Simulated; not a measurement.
Reactions of `CS[SiH3]`.

Calculated with an electronic-structure code (gas phase, PBE0-D4/def2-TZVP geometries, no zero-point term in ΔE). CCSD(T)/CBS is the MP2 limit (def2-TZVPP, def2-QZVPP) plus CCSD(T) − MP2 in def2-TZVPP, frozen cores. This one scheme is used for every species, atoms too. DFT in def2-TZVPP. No spin–orbit coupling; open shells (•) take unrestricted orbitals. Spin–orbit coupling would lower the free atoms: a little for C, S, Si. Elements past krypton have def2 core potentials. For Ge, Se, Sn outer-core shells are correlated without core-valence functions, so the limit isn't a true one: a few kJ/mol of doubt a bond, and 10 to 20 or more in all where bonds break to atoms. Scalar relativity is left out up to krypton. Each species was taken in one conformer, which may not be the lowest.

```
                                                                       reaction  ωB97X-V (kJ/mol)  CCSD/CBS(def2) (kJ/mol)  PBE0-D4 (kJ/mol)
            `CS[SiH3]` + `C[NH][SnH2][SiH3]` → `[SiH3][NH][SnH2][SiH3]` + `CSC`               -44                      -48               -38
                                           `CS[SiH3]` → `[CH3]`• + `[SiH3][S]`•               329                      316               323
           `CS[SiH3]` + `N[SiH2][AlH][SeH]` → `CS[SiH2][SiH2]N` + `[AlH2][SeH]`                -7                       -5                -5
   `CS[SiH3]` + `[Cl][GeH]([Cl])[Cl]` → `[CH3][Ge]([Cl])([Cl])[Cl]` + `[SiH3]S`               -64                      -68               -64
`CS[SiH3]` + `[OH][Al]([OH])[O][SiH3]` → `[OH][Al]([O][SiH3])[O][SiH3]` + CH₃SH               -52                      -56               -42
                             `CS[SiH3]` + acetaldehyde → `CC(=O)[SiH3]` + CH₃SH                77                       79                80
                                              `CS[SiH3]` → C• + 6 H• + S• + Si•              2939                     2893              2909
                         `CS[SiH3]` + `N[SiH](N)O` → `N[SiH](N)O[SiH3]` + CH₃SH               -50                      -53               -40
                                `CS[SiH3]` + CH₃OH → dimethyl ether + `[SiH3]S`                21                       26                26
                                 `CS[SiH3]` + `OB(S)S` → `[SiH3]OB(S)S` + CH₃SH               -33                      -37               -23
```

(1) Give the CCSD(T)/CBS values in the same order. (Best estimate.)

Largest T1 diagnostic: 0.015, for `CC(=O)[SiH3]`.

Answers

(1) The program gave: -46, 329, -6, -68, -52, 78, 2925, -49, 27, -34 kJ/mol.

Wall-clock times of runs on species here (4 to 14 atoms): PBE0-D4/def2-TZVPP single point (23 runs), 0.35 to 9 s each on 2 to 8 threads, plus one NVIDIA H100 GPU for 2 of the runs; MP2/def2-QZVPP single point (16 runs), 3.1 to 29 s each on 2 to 8 threads, plus one NVIDIA H100 GPU for 3 of the runs; CCSD(T)/def2-QZVPP single point (6 runs), 6 to 87 s each on 2 to 4 threads, plus one NVIDIA H100 GPU for 3 of the runs; PBE0-D4/def2-TZVP vibrational analysis (15 runs), 3.1 s to 2.8 min each on 2 to 8 threads. They ran on various AMD EPYC, Arm Neoverse and Intel Xeon processors (where recorded). Some hosts and some GPUs were shared with other jobs. The program was a development build.
